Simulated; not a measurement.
Reactions of C2H7FSi2, SMILES `F[SiH2]C1C[SiH2]1`.

Program: an electronic-structure code. Geometries: PBE0-D4/def2-TZVP. ΔE: electronic, gas phase. CBS: MP2 limit from def2 TZ/QZ plus the TZ coupled-cluster correction, frozen cores. This one scheme is used for every species. Each species was taken in one conformer, which may not be the lowest.

(1) Order these by ΔE at CCSD(T)/CBS, lowest first. (Best estimate.)
A. `F[SiH2]C1C[SiH2]1` + `FCC[SiH3]` → `F[SiH2]CC[SiH3]` + `FC1C[SiH2]1`
B. `F[SiH2]C1C[SiH2]1` + `C[SiH2]C=O` → `O=C[SiH2][SiH2]F` + `CC1C[SiH2]1`
C. `F[SiH2]C1C[SiH2]1` + `O[SiH2]F` → `F[SiH2]O[SiH2]F` + `C1C[SiH2]1`
D. `F[SiH2]C1C[SiH2]1` + `N[SiH3]` → `N[SiH2][SiH2]F` + `C1C[SiH2]1`
E. `F[SiH2]C1C[SiH2]1` + PH₃ → `F[SiH2]P` + `C1C[SiH2]1`
F. `F[SiH2]C1C[SiH2]1` + `BCB` → `BC[SiH2]F` + `BC1C[SiH2]1`

Largest T1 diagnostic: 0.015, for `O=C[SiH2][SiH2]F`.

Results:

(1) C (-24.7 kcal/mol), F (-10.2 kcal/mol), E (+1.8 kcal/mol), D (+9.2 kcal/mol), A (+13.3 kcal/mol), B (+18.5 kcal/mol).

Wall-clock times of runs on species here: PBE0-D4/def2-TZVP vibrational analysis (15 runs), 8.5 s to 3.8 min each. They ran on 2 to 4 threads of various AMD EPYC, Arm Neoverse and Intel Xeon processors (where recorded). Some shared hosts; development build.
